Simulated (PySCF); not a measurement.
C₆ coefficients of unlike pairs at PBE0

Calculated with PySCF 2.14 from the dipole response of each species, C₆(A,B) = (3/π) ∫ α_A(iu) α_B(iu) du, in atomic units, from isotropic polarisabilities. For ions this is the dispersion term alone; charge-induced terms of lower order in 1/R come first.

| species | configuration | basis | relativity | α (bohr³) | C₆ (like pair) |
| --- | --- | --- | --- | --- | --- |
| Zn²⁺ | [Ar] 3d10 (1S) | aug-cc-pVQZ-PP with ECP10MDF (7s7p6d4f3g2h) | core potential | 2.658 | 6.971 |
| Rb⁺ | [Kr] (1S) | dyall-av2z (22s16p9d) | none | 8.924 | 53.61 |
| At | [Xe] 4f14 5d10 6s2 6p5 (2P) | aug-cc-pwCVDZ-PP with ECP60MDF (6s5p4d1f) | core potential | 38.41 | 477.1 |
| Te | [Kr] 4d10 5s2 5p4 (3P) | def2-TZVPPD with the def2 core potential (28 electrons) (7s6p4d2f) | core potential | 39.61 | 434.9 |

Task: Estimate C₆ for Rb⁺ with Zn²⁺.

Result: The integral gives 18.55. The combination rule 2 C_A C_B / (C_A α_B/α_A + C_B α_A/α_B) gives 18.98 and the geometric mean 19.33.

No spin-orbit coupling is included.

The other pairs:

| pair | C₆ |
| --- | --- |
| Te, Rb⁺ | 142.4 |
| At, Zn²⁺ | 50.49 |
| Te, At | 454.4 |
| At, Rb⁺ | 152.6 |
| Te, Zn²⁺ | 46.61 |
